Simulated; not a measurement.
All-electron atom: the francium ion Fr3+ in [Hg] 6p4.

Calculated with a radial shooting solver on a logarithmic mesh with Libxc functionals: non-relativistic Kohn-Sham, PBE, spin-polarised, spherical densities, point nucleus; open shells are filled with parallel spins first (spin-orbit coupling, left out, can overturn this in heavy ions); relativity is left out, which matters for an element this heavy.

Energy parts (hartree):
total: -22477.6223
kinetic: 22472.8419
electron-nucleus: -53306.6131
Hartree: 8753.5301
exchange-correlation: -397.3812

Orbitals (lengths in bohr, moments of r in powers of bohr; <r^-3> diverges for s and p1/2):
orbital	occ.	eigenvalue (hartree)	<r^-3>	<r>
1s up	1	-3286.351	-	0.01739
1s down	1	-3286.349	-	0.01739
2s up	1	-563.0048	-	0.07294
2s down	1	-563.0039	-	0.07294
2p up	3	-543.5363	23610	0.06155
2p down	3	-543.5347	23610	0.06155
3s up	1	-139.0178	-	0.1825
3s down	1	-139.0166	-	0.1825
3p up	3	-129.6241	5271	0.1733
3p down	3	-129.6226	5271	0.1733
3d up	5	-112.0833	952.2	0.1506
3d down	5	-112.0819	952.2	0.1506
4s up	1	-33.90472	-	0.3940
4s down	1	-33.90247	-	0.3940
4p up	3	-29.67179	1315	0.3948
4p down	3	-29.66935	1315	0.3948
4d up	5	-21.81513	215.2	0.3944
4d down	5	-21.81256	215.3	0.3944
4f up	7	-11.03493	52.63	0.3896
4f down	7	-11.03224	52.64	0.3896
5s up	1	-7.50434	-	0.8393
5s down	1	-7.49816	-	0.8392
5p up	3	-5.96357	282.7	0.8845
5p down	3	-5.95709	282.8	0.8840
5d up	5	-3.34384	36.12	1.019
5d down	5	-3.33377	36.29	1.016
6s up	1	-1.76571	-	1.904
6s down	1	-1.70864	-	1.900
6p up	3	-1.35747	44.48	2.128
6p down	1	-1.29857	44.62	2.137

The highest occupied level is 6p down at -35.336 eV. The electron density at the nucleus is 4.744e+05 e/bohr^3.

Timing: the run behind this needed 0.23 s of wall time on one thread (processor not recorded).
